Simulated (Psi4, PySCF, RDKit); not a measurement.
Internal rotation in C10H16S, SMILES CC(C)(C)CCc1cccs1. Scanned: dihedral C5–C6–C7–S11; all other coordinates were relaxed at GFN2-xTB. Points at φ and −φ are mirror images. Heavy atoms are numbered in the order of the SMILES CC(C)(C)CCc1cccs1, hydrogens after them in the order of the atoms that carry them; the mirror image has the same energies with the sign of each dihedral reversed.

- PBE-D3(BJ)/def2-SVP // GFN2-xTB (Psi4)
- UFF // GFN2-xTB (RDKit)
- RHF/LANL2DZ = restricted Hartree-Fock/LANL2DZ, with its core potentials past Ne // GFN2-xTB (PySCF)

Energies in kJ/mol, each method relative to its own lowest point.

```csv
φ / °,PBE-D3(BJ)/def2-SVP,UFF,RHF/LANL2DZ
-160,2.6,11.5,1.6
-140,3.3,7.1,3.3
-120,2.6,2.3,3.1
-100,1.3,0.0,1.6
-80,0.2,0.9,0.0
-60,0.0,4.4,0.6
-40,1.0,8.6,3.7
-20,2.9,11.6,7.8
0,3.7,12.4,9.8
20,2.9,11.6,7.8
40,1.0,8.6,3.7
60,0.0,4.4,0.6
80,0.2,0.9,0.0
100,1.3,0.0,1.6
120,2.6,2.3,3.1
140,3.3,7.1,3.3
160,2.6,11.5,1.6
180,2.0,13.2,0.3
```
